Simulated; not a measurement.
C₂H₁₀BNO (`C[B-](C)([NH3+])O`), 15 atoms. Charge 0, multiplicity 1. All runs use 4 threads of an Arm Neoverse V2 on a shared host. Correlated methods freeze the cores.

(1) How many basis functions does each run have, and how long does it take? RHF-CCSD(T)/def2-TZVPP energy; RKS SPW92 (LDA)/def2-TZVPP energy; RKS PBE-QIDH (frozen core)/def2-TZVPP energy; RKS ωB97M-V/def2-TZVPP energy and forces; RHF-CCSD(T)/def2-SVP energy; RKS B3LYP-D4/def2-TZVPP energy and forces; RKS ωB97M-V/def2-SVP energy; RHF-MP2/def2-QZVPP energy; direct RPA on PBE orbitals/def2-TZVPP energy; RKS PBE0-D4/def2-TZVP relaxation (25 steps); RKS ωB97M-V/def2-QZVPP energy; RKS PBE0-D4/def2-QZVPP energy. (Best estimate.)

Answers

(1) Computed: Other jobs shared the machine, so times are rough.

```tsv
level	job	functions	wall time	peak host memory (GiB)
RKS SPW92 (LDA)/def2-TZVPP	energy	295	1.4 s	0.38
RKS ωB97M-V/def2-SVP	energy	120	3.8 s	0.53
RKS B3LYP-D4/def2-TZVPP	energy and forces	295	5.5 s	0.9
RKS PBE-QIDH (frozen core)/def2-TZVPP	energy	295	6.5 s	0.91
direct RPA on PBE orbitals/def2-TZVPP	energy	295	7 s	0.96
RKS PBE0-D4/def2-QZVPP	energy	585	8.5 s	2.2
RHF-CCSD(T)/def2-SVP	energy	120	9.5 s	0.75
RKS ωB97M-V/def2-TZVPP	energy and forces	295	12 s	1.1
RKS ωB97M-V/def2-QZVPP	energy	585	21 s	2.6
RHF-MP2/def2-QZVPP	energy	585	31 s	5.1
RKS PBE0-D4/def2-TZVP	relaxation (25 steps)	215	78 s	0.55
RHF-CCSD(T)/def2-TZVPP	energy	295	13 min	3.9
```

B3LYP here is the variant with VWN-RPA as its local correlation; programs differ in this.
